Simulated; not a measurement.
Results of a calculation; reference values are marked as such.
Initial-state core-level shifts of the curium ion Cm2+ when its valence configuration changes from [Rn] 5f8. Code: a radial shooting solver on a logarithmic mesh with Libxc functionals. Model: scalar-relativistic Kohn-Sham, PBE, spin-unpolarised, spherical densities, finite nucleus; Fermi nuclear charge, rms radius 5.8153 fm. Shifts are changes of the shell-averaged eigenvalues in eV (positive: less bound); the change of the density at the nucleus, which sets a Mossbauer isomer shift, is in e/bohr^3, on a base of 9.65e+06.

| valence | 3d | 4d | 5s | 6p | density at nucleus |
|---|---|---|---|---|---|
| 5f6 7p2 | -17.619 | -17.485 | -17.281 | -11.245 | +272.4 |
| 5f7.5 7p0.5 | -4.080 | -4.064 | -4.041 | -2.778 | +57.9 |
| 5f7.5 6d0.5 | -2.581 | -2.568 | -2.544 | -1.316 | +51.9 |
| 5f6 7s2 | -14.708 | -14.570 | -14.373 | -8.504 | +988.3 |
| 5f6 6d1 7s1 | -12.839 | -12.722 | -12.537 | -6.856 | +594.8 |
| 5f6 6d1 7p1 | -14.310 | -14.195 | -14.009 | -8.265 | +250.1 |
| 5f7 7s1 | -6.918 | -6.871 | -6.809 | -4.161 | +442.9 |
| 5f5 7s1 7p2 | -26.109 | -25.828 | -25.399 | -15.608 | +860.3 |
| 5f7 7p1 | -8.399 | -8.356 | -8.293 | -5.596 | +122.2 |

Cost: 10 timed runs behind this took 0.23 to 0.25 s of wall time each (median 0.23 s), on one thread (processor not recorded).
